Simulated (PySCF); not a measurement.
**How the method moves the HOMO and LUMO of `C[SiH]1C=CC=C1`**

Species: C5H8Si.
Numbering: `[CH3:1][SiH:2]1[CH:3]=[CH:4][CH:5]=[CH:6]1` (hydrogens: H7, H8, H9 on C1; H10 on Si2; H11 on C3; H12 on C4; H13 on C5; H14 on C6)

Structure used (PBE0-D3(BJ)/def2-SVP), in Å, numbered top down from 1:
```
atom  x, y, z in Å
C1     2.190   -0.067    0.534
Si2    0.393   -0.088    1.079
C3    -0.638    1.357    0.467
C4    -1.628    0.839   -0.291
C5    -1.657   -0.634   -0.447
C6    -0.687   -1.333    0.181
H7     2.259    0.066   -0.556
H8     2.688   -1.012    0.802
H9     2.739    0.755    1.019
H10    0.321   -0.247    2.567
H11   -0.536    2.431    0.636
H12   -2.394    1.448   -0.786
H13   -2.444   -1.097   -1.053
H14   -0.628   -2.422    0.126
```

Basis pcSseg-1 throughout (PySCF), one geometry. Isolated species at its PBE0-D3(BJ)/def2-SVP geometry, gas phase.

**Question.** How do the orbital energies, the gap and the dipole change with the method?

**Answer.** 
| method | kind | HOMO (eV) | LUMO (eV) | gap (eV) | μ (D) | SCF cycles |
| --- | --- | --- | --- | --- | --- | --- |
| BLYP | GGA | -5.47 | -2.16 | 3.31 | 0.61 | 14 |
| B97-D | GGA | -5.58 | -2.23 | 3.35 | 0.61 | 15 |
| KT3 | GGA | -5.63 | -2.29 | 3.34 | 0.60 | 14 |
| KT2 | GGA | -5.65 | -2.34 | 3.31 | 0.62 | 15 |
| OPBE | GGA | -5.66 | -2.27 | 3.39 | 0.63 | 14 |
| PBE | GGA | -5.68 | -2.35 | 3.33 | 0.63 | 14 |
| BP86 | GGA | -5.77 | -2.44 | 3.33 | 0.63 | 14 |
| LDA | LDA | -5.86 | -2.55 | 3.31 | 0.65 | 14 |
| B97-2 | global hybrid | -6.44 | -1.49 | 4.95 | 0.59 | 12 |
| B3LYP | global hybrid | -6.44 | -1.62 | 4.83 | 0.58 | 13 |
| PBE0 | global hybrid | -6.69 | -1.46 | 5.23 | 0.60 | 12 |
| mPW1PW91 | global hybrid | -6.71 | -1.47 | 5.24 | 0.59 | 12 |
| BHandHLYP | global hybrid | -7.49 | -0.39 | 7.10 | 0.55 | 12 |
| CAM-B3LYP | range-separated hybrid | -7.93 | -0.30 | 7.63 | 0.56 | 12 |
| wB97X-D | range-separated hybrid | -8.50 | 0.30 | 8.81 | 0.57 | 13 |
| HF | Hartree–Fock | -8.69 | 2.18 | 10.87 | 0.55 | 10 |
| LC-wPBE | range-separated hybrid | -9.33 | 0.74 | 10.08 | 0.56 | 13 |

The HOMO spans 3.86 eV, from BLYP down to LC-wPBE, and the gap runs from 3.31 eV (BLYP) to 10.87 eV (HF). Over the methods BLYP (0 %), B97-D (0 %), KT3 (0 %), KT2 (0 %), OPBE (0 %), PBE (0 %), BP86 (0 %), LDA (0 %), B97-2 (21 %), B3LYP (20 %), PBE0 (25 %), mPW1PW91 (25 %), BHandHLYP (50 %), HF (100 %), a straight line through the gap against the share of exact exchange rises by 0.75 eV for each 10 % (correlation coefficient 1.000). The dipole ranges from 0.55 D (HF) to 0.65 D (LDA). This basis has no diffuse functions.

The vertical ΔSCF ionisation energy at CAM-B3LYP/def2-SVPD is 8.64 eV; −ε(HOMO) comes closest to it with HF (8.69 eV).

Run times: 18 timed runs behind this (inputs of 14 atoms) took 8.6 to 81 s of wall time each (median 20 s), on one thread of Arm Neoverse V1. Among them: HF/pcSseg-1 NMR shielding, 8.6 s; B97-2/pcSseg-1 NMR shielding, 14 s; PBE/pcSseg-1 NMR shielding, 20 s; CAM-B3LYP/pcSseg-1 NMR shielding, 21 s; wB97X-D/pcSseg-1 NMR shielding, 22 s; TDDFT CAM-B3LYP/def2-SVPD, 81 s. This isn't a like-for-like benchmark. The hosts were shared with other jobs, which can slow a run.
